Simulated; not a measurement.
Species: neutral fluorine. Configuration: [He] 2s2 2p5 (the NIST ground configuration).

Calculated with a radial shooting solver on a logarithmic mesh with Libxc functionals: scalar-relativistic Kohn-Sham, exchange-only r2SCAN, spin-polarised, spherical densities, finite nucleus; open shells are filled with parallel spins first; meta-GGA in the generalised Kohn-Sham scheme; Fermi nuclear charge, rms radius 2.8976 fm.

Energy parts (eV):
part                 energy
total             -2707.532
kinetic            2712.269
electron-nucleus  -6500.347
Hartree            1352.065
exchange           -271.518

Orbitals (lengths in bohr, moments of r in powers of bohr):
orbital  occ.  eigenvalue (eV)     <r^4>     <r>
1s up       1        -669.8997  0.004631  0.1763
1s down     1        -668.8397  0.004582  0.1759
2s up       1         -32.2222     2.899  0.9942
2s down     1         -29.6701     3.186   1.013
2p up       3         -11.8623     6.325   1.078
2p down     2          -9.3219     8.578   1.137

The highest occupied level is 2p down at -9.322 eV. For comparison, the ionisation energy in NIST's Atomic Spectra Database is 17.423 eV (measured). In exact Kohn-Sham theory the highest level is minus the ionisation energy, but local and semilocal functionals leave it too shallow, through self-interaction and a potential that decays too fast; potentials with the right tail come closer. The density falls to 0.001 e/bohr^3 at r = 3.10 bohr. The electron density at the nucleus is 464.9 e/bohr^3 (large components only). Spin moment in Bohr magnetons: 1.

The run behind this took 0.16 s of wall time on one thread (processor not recorded).
